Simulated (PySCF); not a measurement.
Job file and geometry (Å, from GFN2-xTB) of an NMR shielding run on `[AsH3+][BH2-]c1cccs1`, C₄H₈AsBS, GIAO PBE0/pcSseg-1 NMR shielding, non-relativistic, gas phase (PySCF 2.14.0, density-fitted response routines); density fitting, a coarse starting grid and PySCF grid level 2 are the driver's defaults:

```
$ OMP_NUM_THREADS=1 python probes_run.py task.json out

{"job": {"kind": "nmr", "xc": "PBE0", "basis": "pcSseg-1"}, "charge": 0, "multiplicity": 1}
As    -2.253847     0.821343    -0.090964
B     -1.211938    -0.640414     1.387879
C      0.166986    -0.584648     0.656024
C      1.194833     0.307840     0.822371
C      2.307596     0.081065    -0.012596
C      2.128659    -0.991021    -0.828471
S      0.602455    -1.735823    -0.579689
H     -1.969316     0.401193    -1.487424
H     -3.509401     1.548827    -0.518257
H     -1.433064     2.049800    -0.254363
H     -1.869989    -1.608878     1.253238
H     -1.307647    -0.037959     2.397217
H      1.151768     1.101079     1.551417
H      3.197370     0.686470    -0.008144
H      2.801121    -1.390884    -1.561981
```

Question: Write the output of this run.

Answer: 
```
coarse grid: 59328 points
cycle   1  E = -2815.1388869335  dE =  1.649e-01  |g| = 7.937e-01  |ddm| = 3.795e+00
cycle   2  E = -2815.1030097160  dE =  3.588e-02  |g| = 7.533e-01  |ddm| = 1.165e+00
cycle   3  E = -2815.1890271455  dE = -8.602e-02  |g| = 2.180e-01  |ddm| = 9.087e-01
cycle   4  E = -2815.2012091231  dE = -1.218e-02  |g| = 7.706e-02  |ddm| = 3.144e-01
cycle   5  E = -2815.2024912839  dE = -1.282e-03  |g| = 1.710e-02  |ddm| = 8.336e-02
cycle   6  E = -2815.2025662750  dE = -7.499e-05  |g| = 6.138e-03  |ddm| = 2.506e-02
cycle   7  E = -2815.2025752507  dE = -8.976e-06  |g| = 2.154e-03  |ddm| = 7.972e-03
final grid: 123840 points
cycle   8  E = -2815.2026002766  dE =  2.293e-06  |g| = 3.671e-03  |ddm| = 5.661e-03
cycle   9  E = -2815.2025914661  dE =  8.810e-06  |g| = 6.767e-03  |ddm| = 1.007e-02
cycle  10  E = -2815.2026037666  dE = -1.230e-05  |g| = 4.895e-04  |ddm| = 6.870e-03
cycle  11  E = -2815.2026038325  dE = -6.598e-08  |g| = 7.069e-05  |ddm| = 5.585e-04
cycle  12  E = -2815.2026038339  dE = -1.359e-09  |g| = 2.085e-05  |ddm| = 9.046e-05
cycle  13  E = -2815.2026038340  dE = -9.004e-11  |g| = 4.110e-06  |ddm| = 2.282e-05
converged SCF energy = -2815.2026038340

GIAO shielding tensors (ppm)
atom      isotropic    diamagn.    paramagn.     s11        s22        s33       span
  0 As    1812.620    2878.033   -1065.413   1748.046   1781.395   1908.419    160.373
  1 B      102.845     185.556     -82.711     79.578     92.011    136.947     57.370
  2 C       31.158     261.589    -230.431    -45.216     -4.866    143.554    188.770
  3 C       41.827     251.331    -209.503    -43.980     29.512    139.951    183.931
  4 C       54.443     253.762    -199.319    -27.091     41.599    148.821    175.912
  5 C       43.737     262.188    -218.451    -49.094     37.873    142.433    191.528
  6 S      237.413    1057.670    -820.258     93.078    245.282    373.878    280.799
  7 H       29.118      30.317      -1.199     21.268     26.415     39.673     18.405
  8 H       27.765      27.585       0.179     19.919     20.642     42.732     22.813
  9 H       29.206      30.598      -1.393     21.486     25.872     40.260     18.774
 10 H       27.495      28.234      -0.740     23.953     28.039     30.492      6.538
 11 H       27.266      28.496      -1.230     24.130     27.050     30.617      6.487
 12 H       24.144      32.561      -8.417     21.304     23.124     28.006      6.703
 13 H       24.462      30.650      -6.188     21.368     24.865     27.153      5.785
 14 H       24.217      31.053      -6.837     21.537     23.749     27.364      5.827
```

Relativistic effects, spin–orbit coupling among them, are left out; they matter for As and for the light atoms bonded to it.

Size and cost of the density-fitted run: 190 basis functions, 61 s wall time on 1 thread of an Arm Neoverse N1, shared host; peak memory 0.78 GiB.
